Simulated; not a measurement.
Tb4+, configuration [Xe] 4f7. Method: scalar-relativistic Kohn-Sham, revPBE, spin-polarised, spherical densities, finite nucleus; open shells are filled with parallel spins first (spin-orbit coupling, left out, can overturn this in heavy ions); Fermi nuclear charge, rms radius 5.06 fm; computed with a radial shooting solver on a logarithmic mesh with Libxc functionals.

Radial electron density D(r) = 4 pi r^2 rho(r):

r (bohr),D(r) (e/bohr),spin D(r)
0.00371,31.06,0.0000978
0.004949,43.86,0.000134
0.0066,58.75,0.000170
0.008803,73.42,0.000194
0.01165,83.84,0.000189
0.01554,86.90,0.000137
0.02072,82.11,0.0000340
0.02742,76.94,-0.000135
0.03657,82.76,-0.000590
0.04877,102.1,-0.00198
0.06505,115.8,-0.00409
0.08607,104.9,0.00361
0.1148,87.57,0.0784
0.1531,95.77,0.409
0.2026,100.2,1.37
0.2702,66.22,3.49
0.3604,43.49,6.61
0.4806,51.71,9.03
0.636,42.26,8.79
0.8482,21.56,6.25
1.131,12.83,3.23
1.497,7.936,1.09
1.996,2.724,0.167
2.663,0.4151,0.00460
3.552,0.02329,-0.000660
4.699,0.0003876,-0.0000218

D(r) has 4 maxima, at r = 0.0148, 0.0661, 0.184, 0.504 bohr, and minima at 0.0285, 0.121, 0.360 bohr, inside which lie 1.94, 11.15, 29.30 electrons.

Run time: the run behind this took 0.25 s of wall time on one thread of Arm Neoverse V2. The host was shared with other jobs.
